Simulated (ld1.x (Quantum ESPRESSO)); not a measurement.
# Logarithmic derivatives: Fr, TM

```json
{
 "Element": "francium",
 "Generator": "ld1.x (Quantum ESPRESSO) 7.5",
 "Type": "norm-conserving Troullier–Martins (Kleinman–Bylander form)",
 "Functional": "PBE",
 "Relativity": "scalar-relativistic",
 "Frozen core": "[Xe] 4f14 5d10",
 "Valence charge": "9",
 "Reference configuration": "6s2 6p6 6d1 7s0 7p0",
 "Partial waves": "6s (bound): rc 2.35 bohr; 6p (bound): rc 3.45 bohr; 6d (bound): rc 4.20 bohr",
 "Local potential": "all-electron potential smoothed inside 2.90 bohr (lloc = -2)",
 "Core correction": "a·sin(br)/r model core, default radius (core density twice the valence density)"
}
```

The phase is arctan(r·u′/u) with u = r·R(r), unwrapped; energies in Ry, scanned from -4 to 5 Ry. A pole is an energy at which the radial function vanishes at the test radius. The pseudo phase is shifted by a multiple of π to meet the all-electron one at the reference energy, and phase errors are pseudo minus all-electron; the curves can meet again beyond the range given. Levels narrower than the energy grid can be missing from the lists of poles.

| channel | radius (bohr) | reference energy (Ry) | poles, all-electron | poles, pseudo | unbroken range about the reference energy with phases within 0.05 rad | phase error 1 Ry above the reference energy (rad) |
| --- | --- | --- | --- | --- | --- | --- |
| s | 4.55 | -2.14 | -2.12, 0.63, 3.81 | -2.12, 0.24, 1.91 | below -0.5 | -0.002 |
| p | 4.55 | -0.94 | -0.90, 1.41, 4.86 | -0.90, 1.27, 4.12 | below 0.1 | -0.038 |
| d | 4.55 | -0.04 | 0.39, 2.75 | 0.38, 2.60 | below 1.1 | -0.015 |

Phases in the p channel:

| E (Ry) | all-electron | pseudo |
| --- | --- | --- |
| -4.00 | 1.457 | 1.457 |
| -3.76 | 1.453 | 1.453 |
| -3.52 | 1.448 | 1.448 |
| -3.28 | 1.443 | 1.443 |
| -3.04 | 1.438 | 1.438 |
| -2.80 | 1.431 | 1.431 |
| -2.56 | 1.424 | 1.424 |
| -2.32 | 1.415 | 1.415 |
| -2.08 | 1.404 | 1.404 |
| -1.84 | 1.390 | 1.390 |
| -1.60 | 1.371 | 1.371 |
| -1.36 | 1.339 | 1.339 |
| -1.12 | 1.246 | 1.246 |
| -0.88 | -1.624 | -1.624 |
| -0.64 | -1.790 | -1.791 |
| -0.40 | -1.872 | -1.875 |
| -0.16 | -1.998 | -2.007 |
| 0.08 | -2.305 | -2.349 |
| 0.32 | -3.360 | -3.526 |
| 0.56 | -4.256 | -4.323 |
| 0.80 | -4.512 | -4.548 |
| 1.04 | -4.621 | -4.649 |
| 1.28 | -4.686 | -4.714 |
| 1.52 | -4.733 | -4.766 |
| 1.76 | -4.776 | -4.820 |
| 2.00 | -4.821 | -4.893 |
| 2.24 | -4.880 | -5.033 |
| 2.48 | -4.978 | -5.531 |
| 2.72 | -5.219 | -7.129 |
| 2.96 | -6.255 | -7.574 |
| 3.20 | -7.354 | -7.702 |
| 3.44 | -7.606 | -7.764 |
| 3.68 | -7.703 | -7.804 |
| 3.92 | -7.756 | -7.833 |
| 4.16 | -7.791 | -7.858 |
| 4.40 | -7.816 | -7.881 |
| 4.64 | -7.837 | -7.905 |
| 4.88 | -7.856 | -7.934 |

The run behind this took 4 s on one thread (processor not recorded).
